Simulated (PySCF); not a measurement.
Series diradicals and antiaromatic rings, computed as singlets and as triplets. All species are isolated molecules in the gas phase. One relaxed conformer stands for each flexible species; it need not be the lowest. Strings in code marks are SMILES.

Calculation: PBE-D3(BJ)/def2-TZVP // B3LYP-D3(BJ)/def2-TZVP run with PySCF 2.14.0. 

| species | highest occupied spin orbital (eV) | dipole moment (D) |
|---|---|---|
| multiplicity 1 (`C1=CC=C1` (singlet; the order of the spin states depends on the level)) | – | 0.00 |
| multiplicity 1 (`[CH2]S[CH2]` (lower singlet)) | – | 0.29 |
| multiplicity 3 (`[CH2]S[CH2]` (excited triplet)) | -3.68 | – |
| multiplicity 3 (`[CH2]C(=C)C([CH2])=C` (triplet; the order of the spin states depends on the level; C–C–C–C torsion 132°)) | (withheld) | – |

Question: Complete the blanks.

Answer: 
- multiplicity 3 (`[CH2]C(=C)C([CH2])=C` (triplet; the order of the spin states depends on the level; C–C–C–C torsion 132°)), highest occupied spin orbital (eV): -4.65
